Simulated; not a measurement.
Reactions of C$_{4}$H$_{8}$B$_{2}$ (`BCBCC#C`).

Calculated with an electronic-structure code (gas phase, PBE0-D4/def2-TZVP geometries, no zero-point term in ΔE). CBS: MP2 limit from def2 TZ/QZ plus the TZ coupled-cluster correction, frozen cores. This one scheme is used for every species, atoms too. DFT in def2-TZVPP. No spin–orbit coupling; open shells (•) take unrestricted orbitals. Spin–orbit coupling would lower the free atoms: a little for B, C. For As outer-core shells are correlated without core-valence functions, so the limit isn't a true one: a few kJ/mol of doubt a bond, and 10 to 20 or more in all where bonds break to atoms. Scalar relativity is left out up to krypton. One conformer a species, not always the lowest.

```
                                               reaction  ωB97X-V (eV)  PBE0-D4 (eV)  PBE-D4 (eV)  CCSD(T)/CBS(def2) (eV)
                      `BCBCC#C` + NH₃ → `BCBN` + `C#CC`         -1.42         -1.15        -1.02                   -1.38
                         `BCBCC#C` → 2 B• + 4 C• + 8 H•         58.78         59.66        60.58                   58.52
                        `BCBCC#C` + H₂ → `BCB` + `C#CC`         -0.18          0.14         0.32                   -0.13
`BCBCC#C` + `N[AsH][SiH3]` → `C#CN[AsH][SiH3]` + `BCBC`          0.25          0.47         0.57                    0.34
                `BCBCC#C` + `N=CO` → `C#COC=N` + `BCBC`          0.89          1.16         1.24                    0.96
                        `BCBCC#C` + H₂ → `BCC#C` + `BC`          0.00          0.33         0.54                    0.06
                    `BCBCC#C` + `CF` → `C#CCCF` + `BCB`          0.37          0.70         0.85                    0.41
                      `BCBCC#C` + H₂O → `BCBO` + `C#CC`         -1.47         -1.16        -1.03                   -1.39
                     `BCBCC#C` + HCl → `BCBCl` + `C#CC`         -1.03         -0.75        -0.61                   -0.99
                      `BCBCC#C` + CH₄ → `C#CCBCC` + BH₃          0.80          1.12         1.30                    0.82
```

Largest T1 diagnostic: 0.016, for `BCBCC#C`.

Wall-clock times of runs on species here (2 to 15 atoms): PBE0-D4/def2-TZVPP single point (22 runs), 0.05 to 16 s each; PBE-D4/def2-TZVPP single point (22 runs), 0.1 to 16 s each; wB97X-V/def2-TZVPP single point (22 runs), 0.15 to 31 s each; PBE0-D4/def2-TZVP relaxation (22 runs), 0.15 s to 3.4 min each; CCSD(T)/def2-TZVPP single point (22 runs), 0.1 s to 20 min each; PBE0-D4/def2-TZVP vibrational analysis (21 runs), 0.15 s to 5.2 min each. They ran on 2 to 4 threads of various AMD EPYC, Arm Neoverse and Intel Xeon processors (where recorded). Some hosts were shared, so the times are rough. The program was a development build.
